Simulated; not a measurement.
Reaction (redistribution): `C[N](C)[In]([Cl])[N](C)C` + `C[N](C)[Cd][Cl]` → `C[N](C)[In]([N](C)C)[N](C)C` + `[Cl][Cd][Cl]`

Isolated molecules relaxed with PBE0-D4/def2-TZVP; ΔE leaves out vibrations. CCSD(T)/CBS adds triple-zeta CCSD(T) − MP2 to the extrapolated MP2 energy (def2 sets, frozen cores). Functionals use def2-TZVPP. Elements past krypton have def2 core potentials. For Cd, In outer-core shells are correlated without core-valence functions, which leaves a few kJ/mol of doubt a bond. One conformer a species, not always the lowest.

`C[N](C)[In]([Cl])[N](C)C`:

Cartesian coordinates in Å:
```
C -1.725 -2.566 -0.559
N -1.094 -1.280 -0.707
C -0.997 -0.851 -2.077
In -0.100 -0.429 0.803
Cl -0.352 -1.526 2.852
N 0.877 1.310 0.922
C 1.537 1.717 2.136
C 1.262 2.095 -0.221
H -2.753 -2.543 -0.951
H -1.779 -2.859 0.491
H -1.188 -3.358 -1.102
H -0.541 0.138 -2.158
H -1.995 -0.787 -2.537
H -0.402 -1.543 -2.694
H 2.633 1.649 2.058
H 1.223 1.099 2.979
H 1.294 2.762 2.379
H 1.034 3.159 -0.058
H 2.340 2.027 -0.436
H 0.726 1.785 -1.121
```

`C[N](C)[Cd][Cl]`:

```xyz
11

C     1.299   -0.335   -0.219
N    -0.090   -0.284    0.168
C    -0.379    0.888    0.956
Cd   -1.477   -0.951   -1.118
Cl   -3.079   -1.879   -2.440
H     1.626    0.522   -0.833
H     1.523   -1.249   -0.776
H     1.934   -0.340    0.679
H    -0.183    1.841    0.434
H     0.247    0.890    1.862
H    -1.421    0.897    1.287
```

`C[N](C)[In]([N](C)C)[N](C)C`:

Cartesian coordinates in Å:
```
C -1.698 -1.423 2.086
N -0.365 -1.105 1.649
C 0.632 -1.933 2.270
In -0.002 0.010 0.006
N 1.805 0.876 -0.236
C 2.811 0.858 0.791
C 2.335 1.235 -1.523
N -1.531 0.531 -1.204
C -1.435 1.614 -2.145
C -2.653 -0.329 -1.465
H -1.787 -1.320 3.179
H -2.432 -0.748 1.639
H -1.996 -2.456 1.839
H 0.621 -1.816 3.366
H 1.636 -1.675 1.925
H 0.481 -3.006 2.064
H 3.608 0.119 0.600
H 3.303 1.839 0.875
H 2.376 0.632 1.768
H 2.785 2.241 -1.501
H 3.122 0.543 -1.866
H 1.554 1.244 -2.287
H -1.291 1.270 -3.183
H -2.353 2.223 -2.138
H -0.605 2.281 -1.897
H -3.603 0.226 -1.406
H -2.706 -1.145 -0.739
H -2.613 -0.785 -2.468
```

`[Cl][Cd][Cl]`:

```xyz
3

Cl   -0.123    0.040    2.260
Cd    0.000    0.000    0.000
Cl    0.124   -0.040   -2.260
```

| level | ΔE (kJ/mol) | difference from CCSD(T)/CBS |
| --- | --- | --- |
| PBE-D4 | 2.3 | 14.7 |
| B97M-V | -2.5 | 9.9 |
| PBE0-D4 | -4.3 | 8.1 |
| CAM-B3LYP-D4 | -5.9 | 6.5 |
| PBE-QIDH | -3.7 | 8.7 |
| PBE0 | -0.5 | 11.9 |
| r2SCAN0 | -3.4 | 9.0 |
| CCSD/def2-SVP | -2.7 | 9.7 |
| CCSD(T)/def2-TZVPP | -4.2 | 8.2 |
| HF/def2-QZVPP | -16.6 | -4.2 |
| CCSD(T)/CBS | -12.4 | 0 |

Largest T1 diagnostic among the species: 0.014.

At CCSD(T), def2-SVP lies +10.6 kJ/mol from the extrapolated value and def2-TZVPP +8.2 kJ/mol. From r2SCAN to r2SCAN0 (25 % exact exchange), in def2-TZVPP and without D4, ΔE moves by −5.7 kJ/mol. The D4 term adds −5.4 kJ/mol with B3LYP and −3.9 kJ/mol with PBE0; it sums over pairs of atoms, weighted by their polarisabilities, and B3LYP, whose exchange is more repulsive, gets the larger term.

CCSD(T)/CBS has its own doubt, a few kJ/mol and more with outer-core shells, so smaller differences from it don't rank the levels.

B3LYP here is the variant with VWN-RPA as its local correlation; programs differ in this.

Wall times of runs on species here (3 to 28 atoms): PBE-D4/def2-TZVPP single point (4 runs), 1.4 to 5 s each on 2 to 4 threads, plus one NVIDIA H100 GPU for 2 of the runs; PBE0-D4/def2-TZVPP single point (4 runs), 1.7 to 4.9 s each on 2 to 4 threads, plus one NVIDIA H100 GPU for 2 of the runs; B97M-V/def2-TZVPP single point (4 runs), 5.5 to 11 s each on 2 to 4 threads, plus one NVIDIA H100 GPU for 2 of the runs; CCSD(T)/def2-SVP single point (4 runs), 1.1 to 18 s each on 2 to 4 threads, plus one NVIDIA H100 GPU for 2 of the runs; PBE0-D4/def2-TZVP relaxation (4 runs), 8 s to 1.8 min each on 2 to 4 threads, plus one NVIDIA H100 GPU for 2 of the runs; CCSD(T)/def2-TZVPP single point (4 runs), 6.5 s to 9.2 min each on 2 to 4 threads, plus one NVIDIA H100 GPU for 2 of the runs. They ran on AMD EPYC 7R13 or Arm Neoverse V2 (where recorded). Some hosts and some GPUs were shared with other jobs. The program was a development build.
